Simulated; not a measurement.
`N[SiH2]C(F)S`. Charge 0, multiplicity 1. The geometry is a stationary point of PBE0-D4/def2-TZVP. It is one conformer, not always the lowest.

```xyz
11

N    -1.243    0.893    0.517
Si    0.316    0.834   -0.192
C     0.820   -0.961   -0.566
F     0.158   -1.402   -1.714
S     0.514   -2.027    0.834
H    -2.081    0.925   -0.038
H    -1.383    1.279    1.435
H     1.293    1.383    0.781
H     0.364    1.569   -1.484
H     1.894   -1.039   -0.764
H    -0.652   -1.453    1.191
```

What is the dipole moment at r2SCAN/def2-TZVPP? (Estimate.)

Computed: 2.67 D, with components (-1.01, 2.20, 1.12) D in this frame, pointing from negative to positive charge.

And with PBE, B3LYP, ωB97M-V? (An estimate is asked.)

Computed: PBE 2.59 D, B3LYP 2.65 D, ωB97M-V 2.65 D.

Give the Mulliken charges with r2SCAN, PBE, B3LYP in def2-TZVPP. (Estimate.)

Computed: 
```csv
atom,r2SCAN,PBE,B3LYP
N1,-0.49,-0.42,-0.44
Si2,0.39,0.28,0.38
C3,0.13,0.09,0.10
F4,-0.23,-0.19,-0.24
S5,-0.16,-0.17,-0.16
H6,0.17,0.16,0.15
H7,0.18,0.17,0.15
H8,-0.07,-0.06,-0.07
H9,-0.08,-0.06,-0.07
H10,0.06,0.08,0.09
H11,0.10,0.11,0.10
```

B3LYP here is the variant with VWN-RPA as its local correlation; programs differ in this.

Wall-clock times of runs on this molecule (11 atoms): PBE0-D4/def2-TZVPP single point, 1.9 s; B97M-V/def2-TZVPP single point, 4.4 s; wB97M-V/def2-TZVPP single point, 6 s; PBE0-D4/def2-TZVP relaxation, 34 s; PBE0-D4/def2-TZVP vibrational analysis, 88 s. They ran on 4 threads of Intel Xeon 6975P-C. The hosts were shared with other jobs. The program was a development build.
